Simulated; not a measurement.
input.yaml

```yaml
crystal:
  periodic: [false, false, false]
  atoms:
    - { symbol: B, position_ang: [-0.072722, -0.172966, -0.157377] }
    - { symbol: H, position_ang: [-0.103311, -0.536083, 0.98503] }
    - { symbol: "N", position_ang: [1.185023, -0.009457, -0.789486] }
    - { symbol: H, position_ang: [2.047445, -0.058288, -0.254986] }
    - { symbol: H, position_ang: [1.308447, 0.386767, -1.719023] }
    - { symbol: "N", position_ang: [-1.319323, 0.077923, -0.810751] }
    - { symbol: H, position_ang: [-2.197041, -0.237493, -0.406075] }
    - { symbol: H, position_ang: [-1.391705, 0.281583, -1.807771] }
    - { symbol: S, position_ang: [-0.351451, 2.472776, 1.446265] }
    - { symbol: H, position_ang: [-1.015817, 2.045942, 0.334116] }
    - { symbol: H, position_ang: [-0.053744, 1.160295, 1.760858] }
basis:
  gaussian: { orbitals: "6-31G*" }
hamiltonian:
  xc: pbe
  dispersion: d4
relax:
  f_tol: 0.03
  max_steps: 50
```

Run as:

```bash
$ dft run input.yaml --threads 1 --pin off --max-ram 2048MiB --backend cpu --events-out ev --progress --plain --runs-dir out
```

Hardware: 1 thread of Intel(R) Xeon(R) 6975P-C (Granite Rapids) (shared host).

Q: Roughly how long does this run take, and how much memory?

A: 41 s, with a peak of 0.13 GiB, for 32 ionic steps.
